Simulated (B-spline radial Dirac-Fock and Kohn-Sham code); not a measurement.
Auger decay of the 4d3/2 hole in Fm²⁺

System: fermium as Fm²⁺, [Rn] 5f12.

Method: a relativistic independent-particle model: LDA orbitals of the hole state, radiative multipoles to third order, Auger rates from the Coulomb interaction with a continuum orbital, Dirac-Fock energies. Computed with a radial atomic solver. Kinetic energies are configuration averages from the vacuum level; the two-hole energies are estimated from single-hole states.

```tsv
transition	kinetic energy (eV)	width (meV)	share (%)
N4-N6O2	–	779	12.6
N4-N6O3	–	878	14.2
N4-N6O4	–	878	14.2
N4-N6O5	–	911	14.7
N4-N7O4	–	922	14.9
N4-N6P1	–	166	2.7
N4-N6P2	–	128	2.1
N4-N6P3	–	116	1.9
N4-O3O4	600.2	123	2.0
N4-O4O5	738.6	159	2.6
```

A dash stands for an energy that rests on an unreliable hole state.

Coster-Kronig rates are the weakest part of this model and often come out 1.5 to 2.5 times too large. The listed channels hold 82 % of the non-radiative rate. Summed by principal shells, of 6.19 eV in all: NNO 78.2 %, NOO 13.5 %, NNP 7.3 %, NOP 0.9 %.
